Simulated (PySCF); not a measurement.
Intended: H7Si3, charge +1, singlet, geometry from GFN2-xTB (a state made from the parent by changing its charge), M06/cc-pVDZ (PySCF).

Here is a job for PySCF.
```python
from pyscf import gto, scf, dft

mol = gto.M(
    atom='''
Si    1.99021143    0.48810223   -0.27569413
Si    0.02973324   -0.83196335   -0.18771791
Si   -1.95702212    0.31208490    0.45284327
H     3.42755488    0.24164392   -0.08415758
H     2.00307832    1.91755025   -0.60949375
H     0.09035199   -1.37894484   -1.55796462
H     0.10122545   -0.99575791   -0.05682612
H    -3.04730110   -0.65603819    0.44410341
H    -2.15722693    1.38834973   -0.51630882
H    -1.70372071    0.85623309    1.78689012
''',
    basis='cc-pvdz',
    charge=1,
    verbose=4,
)

mf = dft.RKS(mol)
mf.xc = 'm06'
mf.kernel()
```

It wrote (shortened):

```
PySCF version 2.14.0

[INPUT] verbose = 4
[INPUT] num. atoms = 10
[INPUT] num. electrons = 48
[INPUT] charge = 1
[INPUT] spin (= nelec alpha-beta = 2S) = 0
[INPUT] symmetry False subgroup None
[INPUT] Mole.unit = angstrom
[INPUT] Symbol           X                Y                Z      unit          X                Y                Z       unit  Magmom
[INPUT]  1 Si     1.990211430000   0.488102230000  -0.275694130000 AA    3.760954532679   0.922379535489  -0.520986399850 Bohr   0.0
[INPUT]  2 Si     0.029733240000  -0.831963350000  -0.187717910000 AA    0.056187680396  -1.572182877176  -0.354735438576 Bohr   0.0
[INPUT]  3 Si    -1.957022120000   0.312084900000   0.452843270000 AA   -3.698235826516   0.589754988612   0.855749757652 Bohr   0.0
[INPUT]  4 H      3.427554880000   0.241643920000  -0.084157580000 AA    6.477140000116   0.456640828466  -0.159034777506 Bohr   0.0
[INPUT]  5 H      2.003078320000   1.917550250000  -0.609493750000 AA    3.785269430854   3.623644802591  -1.151776262134 Bohr   0.0
[INPUT]  6 H      0.090351990000  -1.378944840000  -1.557964620000 AA    0.170740515909  -2.605828088482  -2.944126443562 Bohr   0.0
[INPUT]  7 H      0.101225450000  -0.995757910000  -0.056826120000 AA    0.191288377336  -1.881709736269  -0.107385803522 Bohr   0.0
[INPUT]  8 H     -3.047301100000  -0.656038190000   0.444103410000 AA   -5.758564498086  -1.239732506355   0.839233815885 Bohr   0.0
[INPUT]  9 H     -2.157226930000   1.388349730000  -0.516308820000 AA   -4.076568086236   2.623600754814  -0.975682265497 Bohr   0.0
[INPUT] 10 H     -1.703720710000   0.856233090000   1.786890120000 AA   -3.219565534650   1.618046038890   3.376732941491 Bohr   0.0

nuclear repulsion = 210.368311724794
number of shells = 36
number of NR pGTOs = 172
number of NR cGTOs = 89
basis = cc-pvdz
ecp = {}

******** <class 'pyscf.dft.rks.RKS'> ********
method = RKS
initial guess = minao
damping factor = 0
level_shift factor = 0
DIIS = <class 'pyscf.scf.diis.CDIIS'>
diis_start_cycle = 1
diis_space = 8
diis_damp = 0
SCF conv_tol = 1e-09
SCF conv_tol_grad = None
SCF max_cycles = 50
direct_scf = True
direct_scf_tol = 1e-13
XC library pyscf.dft.libxc version 7.1.2
    S. Lehtola, C. Steigemann, M. J. T. Oliveira, and M. A. L. Marques,  SoftwareX 7, 1–5 (2018)
XC functionals = m06
    Y. Zhao and D. G. Truhlar,  Theor. Chem. Acc. 120, 215 (2008)
    Y. Zhao and D. G. Truhlar,  Theor. Chem. Acc. 120, 215 (2008)
radial grids:
    Treutler-Ahlrichs [JCP 102, 346 (1995); DOI:10.1063/1.469408] (M4) radial grids

becke partition: Becke, JCP 88, 2547 (1988); DOI:10.1063/1.454033
pruning grids: <function nwchem_prune>
grids dens level: 3
symmetrized grids: False
atomic radii adjust function: <function treutler_atomic_radii_adjust>
small_rho_cutoff = 0
Set gradient conv threshold to 3.16228e-05
Initial guess from minao.
tot grids = 126200
init E= -864.42939372939
  HOMO = -0.281754149711892  LUMO = -0.147472688978289  gap/eV = 3.65398
cycle= 1 E= -860.860104489765  delta_E= 3.57  |g|= 0.277  |ddm|= 2.64
  HOMO = -0.472818116593245  LUMO = -0.394851208307696  gap/eV = 2.12159
cycle= 2 E= -860.870633861089  delta_E= -0.0105  |g|= 0.239  |ddm|= 0.847
  HOMO = -0.467185868961733  LUMO = -0.331727857950164  gap/eV = 3.68600
cycle= 3 E= -860.894331309175  delta_E= -0.0237  |g|= 0.0506  |ddm|= 0.358
  HOMO = -0.457782189988367  LUMO = -0.330360437650048  gap/eV = 3.46732
cycle= 4 E= -860.895309796862  delta_E= -0.000978  |g|= 0.0152  |ddm|= 0.0866
  HOMO = -0.460770277061334  LUMO = -0.329559286871865  gap/eV = 3.57043
cycle= 5 E= -860.895397569059  delta_E= -8.78e-05  |g|= 0.00418  |ddm|= 0.0308
  HOMO = -0.459958851806583  LUMO = -0.329771450564759  gap/eV = 3.54258
cycle= 6 E= -860.895404935822  delta_E= -7.37e-06  |g|= 0.0012  |ddm|= 0.00765
  HOMO = -0.460061585163819  LUMO = -0.329813687638254  gap/eV = 3.54423
cycle= 7 E= -860.895405531753  delta_E= -5.96e-07  |g|= 0.000187  |ddm|= 0.00178
  HOMO = -0.460074638357766  LUMO = -0.329792367325513  gap/eV = 3.54516
cycle= 8 E= -860.895405552788  delta_E= -2.1e-08  |g|= 5.2e-05  |ddm|= 0.00055
  HOMO = -0.460066906059772  LUMO = -0.329795902064737  gap/eV = 3.54485
cycle= 9 E= -860.895405554696  delta_E= -1.91e-09  |g|= 1.98e-05  |ddm|= 0.000172
  HOMO = -0.460066628621565  LUMO = -0.329797137139226  gap/eV = 3.54481
cycle= 10 E= -860.89540555491  delta_E= -2.15e-10  |g|= 3.61e-06  |ddm|= 4.24e-05
  HOMO = -0.460066949112018  LUMO = -0.329797487225957  gap/eV = 3.54481
Extra cycle  E= -860.895405554923  delta_E= -1.23e-11  |g|= 2.45e-06  |ddm|= 1.59e-05
converged SCF energy = -860.895405554923
```

Q: Find the mistake and give the fix.

A: Atom 7 was placed far too close to atom 2. The run ends without an error, but with the wrong result: -860.89541 Eh against -872.30366 Eh for the correct input (11.41 Eh). Signs: nuclear repulsion 210.37 Eh in place of 180.36 Eh. Mend: move it back to a bonding distance.
```diff
-H     0.10122545   -0.99575791   -0.05682612
+H     0.50634798   -1.92392707    0.68489403
```
